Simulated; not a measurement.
Sm I, configuration [Xe] 4f6.5 6s1.5 (fractional occupations, a model configuration). Method: scalar-relativistic Kohn-Sham, LDA (Slater exchange, VWN5 correlation), spin-polarised, spherical densities, finite nucleus; open shells are filled with parallel spins first (spin-orbit coupling, left out, can overturn this in heavy ions); Fermi nuclear charge, rms radius 5.0819 fm; computed with a radial shooting solver on a logarithmic mesh with Libxc functionals.

Local quantities along the radius. ELF = 1/(1 + alpha^2) is the electron localisation function; alpha = (tau - tau_W)/tau_unif compares the Pauli kinetic energy density with that of the uniform gas (summed over spins). tau is taken from the large components.

r (bohr),ELF,alpha
0.001771,0.999,0.02589
0.002062,0.999,0.02701
0.002419,0.999,0.02859
0.002817,0.999,0.03057
0.003305,0.999,0.03332
0.003848,0.999,0.03676
0.004516,0.998,0.04157
0.005257,0.998,0.04772
0.006169,0.997,0.05659
0.007239,0.995,0.06912
0.008428,0.993,0.08618
0.00989,0.987,0.1127
0.01151,0.978,0.1510
0.01351,0.956,0.2140
0.01573,0.913,0.3095
0.01846,0.819,0.4700
0.02149,0.669,0.7028
0.02522,0.486,1.029
0.02936,0.362,1.327
0.03445,0.326,1.437
0.04011,0.383,1.268
0.04707,0.518,0.9637
0.05523,0.659,0.7189
0.0643,0.735,0.6008
0.07546,0.734,0.6012
0.08784,0.646,0.7404
0.1031,0.472,1.058
0.12,0.348,1.368
0.1408,0.370,1.304
0.1639,0.525,0.9508
0.1924,0.691,0.6691
0.224,0.748,0.5802
0.2628,0.671,0.7007
0.3084,0.402,1.219
0.3591,0.222,1.873
0.4214,0.330,1.424
0.4906,0.605,0.8082
0.5757,0.731,0.6059
0.6702,0.700,0.6541
0.7865,0.550,0.9046
0.9156,0.377,1.286
1.074,0.326,1.439
1.251,0.431,1.150
1.468,0.581,0.8494
1.709,0.624,0.7756
2.005,0.534,0.9350
2.353,0.325,1.440
2.74,0.156,2.324
3.215,0.105,2.925
3.743,0.163,2.264
4.392,0.383,1.269
5.113,0.627,0.7705
6,0.721,0.6215
6.985,0.649,0.7353
8.197,0.382,1.272
9.543,0.101,2.979
11.2,0.009,10.28
13.04,0.000,45.88

On this mesh the ELF has minima near r = 0.034, 0.12, 0.36, 1.1, 3.2 bohr, which separate the shells, and maxima near 0.064 (0.73), 0.22 (0.75), 0.58 (0.73), 1.7 (0.62), 6.0 (0.72).

Timing: the run behind this took 0.65 s of wall time on one thread (processor not recorded).
